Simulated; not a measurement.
`O=C=[N][Ge]([F])([F])[F]` + NH₃ → `[NH2][Ge]([F])([F])[F]` + `N=C=O`  (ligand exchange at a Ge–N bond)

Gas-phase electronic energies from the program, PBE0-D4/def2-TZVP geometries. CCSD(T)/CBS adds triple-zeta CCSD(T) − MP2 to the extrapolated MP2 energy (def2 sets, frozen cores). This one scheme is used for every species. DFT in def2-TZVPP. For Ge outer-core shells are correlated without core-valence functions, which leaves a few kJ/mol of doubt a bond. Scalar relativity is left out up to krypton. One conformer a species, not always the lowest.

`O=C=[N][Ge]([F])([F])[F]`:

Cartesian coordinates in Å:
```
O -0.213 1.119 2.717
C -0.372 0.554 1.722
N -0.618 -0.071 0.717
Ge 0.120 -0.328 -0.878
F -0.858 -1.379 -1.777
F 1.667 -1.020 -0.756
F 0.274 1.124 -1.747
```

NH₃:

```xyz
4

N    -0.086   -0.180   -0.199
H    -0.859    0.339    0.199
H     0.376   -0.657    0.566
H     0.570    0.498   -0.565
```

`[NH2][Ge]([F])([F])[F]`:

```xyz
7

N    -0.712    0.679   -0.647
Ge    0.392   -0.428    0.214
F    -0.203   -2.023    0.130
F     1.940   -0.373   -0.497
F     0.654   -0.136    1.881
H    -0.394    1.633   -0.729
H    -1.677    0.647   -0.351
```

`N=C=O`:

```xyz
4

N     0.442    0.599   -0.179
C    -0.445   -0.158    0.137
O    -1.379   -0.771    0.452
H     1.382    0.330   -0.410
```

```json
{"species": "`O=C=[N][Ge]([F])([F])[F]`", "r2SCAN0-D4 energy (Eh)": "-2544.67464"}
{"species": "NH₃", "r2SCAN0-D4 energy (Eh)": "-56.54149"}
{"species": "`[NH2][Ge]([F])([F])[F]`", "r2SCAN0-D4 energy (Eh)": "-2432.57039"}
{"species": "`N=C=O`", "r2SCAN0-D4 energy (Eh)": "-168.64065"}
```

Question: Work out ΔE.

Answer: ΔE = (-2432.57039) + (-168.64065) − (-2544.67464) − (-56.54149) = 0.00509 Eh = +0.14 eV. CCSD(T)/CBS gives +0.14 eV.

Largest T1 diagnostic among the species: 0.018.

In def2-TZVPP, CCSD(T) changes the Hartree–Fock value by −0.06 eV (the triples alone add −0.00 eV) and MP2 changes it by −0.05 eV. From BLYP to BHLYP (50 % exact exchange), in def2-TZVPP and without D4, ΔE moves by +0.07 eV. Leaving LDA and LC-ωPBE aside and taking each functional with its dispersion term where it has one, the values, not all of them listed here, spread over 0.09 eV, from PBE-D4 to B97M-V. LDA lies −0.05 eV from PBE without D4.

Wall-clock times of runs on species here (4 to 7 atoms): PBE-D4/def2-TZVPP single point (4 runs), 1.1 to 1.9 s each; PBE0-D4/def2-TZVPP single point (4 runs), 0.46 to 2.4 s each; r2SCAN0-D4/def2-TZVPP single point (4 runs), 0.86 to 4 s each; B97M-V/def2-TZVPP single point (4 runs), 1.2 to 6 s each; PBE0-D4/def2-TZVP vibrational analysis (4 runs), 7.5 s to 1.7 min each; CCSD(T)/def2-TZVPP single point (4 runs), 1.6 s to 2.9 min each. They ran on 2 to 4 threads of various AMD EPYC, Arm Neoverse and Intel Xeon processors (where recorded). Some hosts were shared, so the times are rough. The program was a development build.
